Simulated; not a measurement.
Mulliken charges of `[CH3][Sc]([Cl])[Cl]` from B3LYP/def2-TZVPP (PBE0-D4/def2-TZVP geometry).

| atom | x (Å) | y (Å) | z (Å) | charge (e) |
| --- | --- | --- | --- | --- |
| C1 | -0.205 | 1.011 | -0.007 | -0.527 |
| Sc2 | 0.211 | -1.087 | 0.029 | 0.749 |
| Cl3 | 2.039 | -1.728 | 1.255 | -0.272 |
| Cl4 | -1.215 | -2.404 | -1.191 | -0.271 |
| H5 | -1.282 | 1.210 | -0.057 | 0.109 |
| H6 | 0.205 | 1.528 | 0.868 | 0.110 |
| H7 | 0.246 | 1.471 | -0.897 | 0.103 |

**Question.** By hand: the dipole of these point charges (1 e Å = 4.8032 D).

**Answer.** Σ q r = (-0.051, 0.226, 0.004) e Å, of length 0.232 e Å = 1.11 D.

**Question.** How does the dipole of the full density compare? (Estimate.)

**Answer.** The program gave: (-0.063, 0.285, 0.004) e Å, 1.40 D; the point charges give 0.79 times that, at 0° from its direction.

Point charges leave out the atoms' own dipoles, such as those of lone pairs, and Mulliken's split depends on the basis, so the two needn't agree.

B3LYP here is the variant with VWN-RPA as its local correlation; programs differ in this.

Wall-clock times of runs on this molecule (7 atoms): PBE0-D4/def2-TZVPP single point, 2.8 s; PBE0-D4/def2-TZVP relaxation, 19 s; PBE0-D4/def2-TZVP vibrational analysis, 83 s. They ran on 4 threads of Arm Neoverse V2. The hosts were shared, and the program was a development build.
